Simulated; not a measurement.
Values are calculated unless marked as measured or tabulated.
Species: Ba. Configuration: [Xe] 6s2. Level of theory: scalar-relativistic Kohn-Sham, exchange-only B88, spin-polarised, spherical densities, point nucleus (a radial shooting solver on a logarithmic mesh with Libxc functionals).

Unscreened Slater integrals over Kohn-Sham orbitals (hartree). They are taken over the spin-up orbitals.

| integral | value |
|---|---|
| F0(6s,6s) | 0.18406 |
| F0(6s,5p) | 0.23144 |
| G1(6s,5p) | 0.016302 |
| F0(6s,5s) | 0.23475 |
| G0(6s,5s) | 0.0085622 |
| F0(6s,4d) | 0.24430 |
| G2(6s,4d) | 0.0054961 |
| F0(5p,5p) | 0.46745 |
| F2(5p,5p) | 0.25104 |
| F0(5p,5s) | 0.50233 |
| G1(5p,5s) | 0.33396 |
| F0(5p,4d) | 0.58630 |
| F2(5p,4d) | 0.16496 |
| G1(5p,4d) | 0.047865 |
| G3(5p,4d) | 0.045945 |
| F0(5s,5s) | 0.54853 |
| F0(5s,4d) | 0.67090 |
| G2(5s,4d) | 0.076511 |
| F0(4d,4d) | 1.1254 |
| F2(4d,4d) | 0.57234 |
| F4(4d,4d) | 0.38194 |

Time and hardware: the calculation behind this needed 0.32 s of wall time on one thread of Arm Neoverse N1. The host was shared with other jobs.
